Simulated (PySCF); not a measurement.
## Computed vibrations of Ce(CN)3

Ce(CN)3 (singlet in the valence; each metal's 4f electrons, 1 of them, lie in its core potential, out of spins and levels). PySCF 2.14.0, RKS BP86, Ce lcecp-1-SVP with ECP47, C def2-SVP, N def2-SVP; non-relativistic Hamiltonian with scalar-relativistic core potentials where named; density fitting; no spin-orbit coupling. Central differences of gradients.

```xyz
7

Ce    0.0000    0.0000    0.0000
C     2.4641    0.0000    0.0000
N     3.6460    0.0000    0.0000
C    -1.2321    2.1340    0.0000
N    -1.8230    3.1576    0.0000
C    -1.2321   -2.1340    0.0000
N    -1.8230   -3.1576    0.0000
```

Run from Python with OMP_NUM_THREADS=2. Where DIIS fails, smearing, a level shift and second-order steps follow.
It took 53 s on 2 threads of Intel(R) Xeon(R) Platinum 8488C (Sapphire Rapids), on a shared host.

(1) What are the harmonic wavenumbers and infrared intensities?

(2) Is this a minimum?

An lcecp potential fixes the number of 4f electrons, so in runs with it no electron can move into or out of that shell.

Answers

(1) Modes are labelled in D3h; negative numbers are unstable modes, those under 60 cm⁻¹ near the noise; a finer grid moves soft modes by up to 10 cm⁻¹.
```tsv
cm⁻¹	km/mol	symmetry
-40	–	a2''
44	8.0	e'
44	8.0	e'
80	2.2	a2''
106	0.0	e''
106	0.0	e''
127	0.0	a2'
213	0.0	e'
213	0.0	e'
321	0.0	a1'
350	139.2	e'
350	139.2	e'
2152	152.0	e'
2152	152.0	e'
2156	0.0	a1'
```

(2) Probably not: 1 unstable, though so soft as to be near the noise; the lowest moves the atoms so:
```
Ce   0.00  0.00  0.22
C    0.00  0.00 -0.43
N    0.00  0.00 -0.36
C    0.00  0.00 -0.43
N    0.00  0.00 -0.36
C    0.00  0.00 -0.43
N    0.00  0.00 -0.36
```
